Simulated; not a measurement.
Lr5+, configuration [Rn] 5f12 (the NIST ground configuration). Method: Dirac Kohn-Sham, exchange-only PBE, spin-unpolarised, spherical densities, finite nucleus; open shells fill j = l - 1/2 first; Fermi nuclear charge, rms radius 5.95 fm (estimated from 0.836 A^(1/3) + 0.57 fm); computed with a radial shooting solver on a logarithmic mesh with Libxc functionals.

X-ray form factor f0, the Fourier transform of the density (f0(0) = 98):

sin(theta)/lambda (1/angstrom)  f0 (electrons)
0.05                                    97.261
0.1                                     95.135
0.15                                    91.873
0.2                                     87.816
0.25                                    83.328
0.3                                     78.724
0.4                                     70.018
0.5                                     62.602
0.6                                     56.517
0.8                                     47.297
1                                       40.597
1.25                                    34.289
1.5                                     29.273
2                                       21.530

Timing: the run behind this took 0.18 s on one thread (processor not recorded).
